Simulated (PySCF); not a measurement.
# Steps of a relaxation of [Tm(Cp)]2+

[Tm(Cp)]2+ (singlet in the valence; each metal's 4f electrons, 12 of them, lie in its core potential, out of spins and levels). PySCF 2.14.0, RKS PBE0, Tm lcecp-1-SVP with ECP58, C def2-SVP, H def2-SVP; non-relativistic Hamiltonian with scalar-relativistic core potentials where named; density fitting; no spin-orbit coupling. Origin of the start: template. Columns: position (Å) and force (eV/Å). Energies are counted from the last step; some of the 6 steps are shown. Forces carry noise of the integration grid, about 0.01 to 0.03 eV/Å.

Run from Python with OMP_NUM_THREADS=2. Where DIIS fails, smearing, a level shift and second-order steps follow.
It took 56 s on 2 threads of Intel(R) Xeon(R) Platinum 8259CL CPU @ 2.50GHz (Skylake/Cascade Lake), with other jobs on the host, from the converged density of the start.

```xyz
11
step 0  E = 0.057 eV
Tm    0.0000    0.0000   -0.6187     0.00    0.00    1.38
C     1.2100    0.0000    1.6032    -0.05    0.00   -0.29
C     0.3739    1.1508    1.6032    -0.02   -0.05   -0.29
C    -0.9789    0.7112    1.6032     0.05   -0.03   -0.29
C    -0.9789   -0.7112    1.6032     0.05    0.03   -0.29
C     0.3739   -1.1508    1.6032    -0.02    0.05   -0.29
H     2.3000    0.0000    1.6532     0.15    0.00    0.02
H     0.7107    2.1874    1.6532     0.05    0.14    0.02
H    -1.8607    1.3519    1.6532    -0.12    0.09    0.02
H    -1.8607   -1.3519    1.6532    -0.12   -0.09    0.02
H     0.7107   -2.1874    1.6532     0.05   -0.14    0.02
```

```xyz
11
step 2  E = 0.004 eV
Tm    0.0000    0.0000   -0.5623     0.00    0.00    0.17
C     1.2136    0.0000    1.5925    -0.03    0.00    0.02
C     0.3750    1.1542    1.5925    -0.01   -0.03    0.01
C    -0.9819    0.7134    1.5925     0.03   -0.02    0.01
C    -0.9819   -0.7134    1.5925     0.03    0.02    0.01
C     0.3750   -1.1542    1.5925    -0.01    0.03    0.01
H     2.3107    0.0000    1.6526    -0.10    0.00   -0.05
H     0.7140    2.1976    1.6526    -0.03   -0.10   -0.05
H    -1.8694    1.3582    1.6526     0.08   -0.06   -0.05
H    -1.8694   -1.3582    1.6526     0.08    0.06   -0.05
H     0.7140   -2.1976    1.6526    -0.03    0.10   -0.05
```

```xyz
11
step 3  E = 0.001 eV
Tm    0.0000    0.0000   -0.5525     0.00    0.00    0.03
C     1.2125    0.0000    1.5947    -0.01    0.00    0.03
C     0.3747    1.1532    1.5947    -0.01   -0.01    0.03
C    -0.9809    0.7127    1.5947     0.01   -0.01    0.03
C    -0.9809   -0.7127    1.5947     0.01    0.01    0.03
C     0.3747   -1.1532    1.5947    -0.01    0.01    0.03
H     2.3083    0.0000    1.6484    -0.05    0.00   -0.03
H     0.7133    2.1953    1.6484    -0.02   -0.05   -0.03
H    -1.8675    1.3568    1.6484     0.04   -0.03   -0.03
H    -1.8675   -1.3568    1.6484     0.04    0.03   -0.03
H     0.7133   -2.1953    1.6484    -0.02    0.05   -0.03
```

Q: Where does the relaxation end?

A: It converges at step 5 in C5v:
```xyz
11
step 5  E = 0
Tm    0.0000    0.0000   -0.5448
C     1.2115    0.0000    1.5998
C     0.3744    1.1522    1.5998
C    -0.9801    0.7121    1.5998
C    -0.9801   -0.7121    1.5998
C     0.3744   -1.1522    1.5998
H     2.3063    0.0000    1.6418
H     0.7127    2.1935    1.6418
H    -1.8659    1.3556    1.6418
H    -1.8659   -1.3556    1.6418
H     0.7127   -2.1935    1.6418
```

Q: How did the contacts change?

A: 
| contact | start (Å) | end (Å) |
| --- | --- | --- |
| Tm1–C4 (Cp) | 2.530 | 2.463 |
| Tm1–C5 (Cp) | 2.530 | 2.463 |


An lcecp potential fixes the number of 4f electrons, so in runs with it no electron can move into or out of that shell.
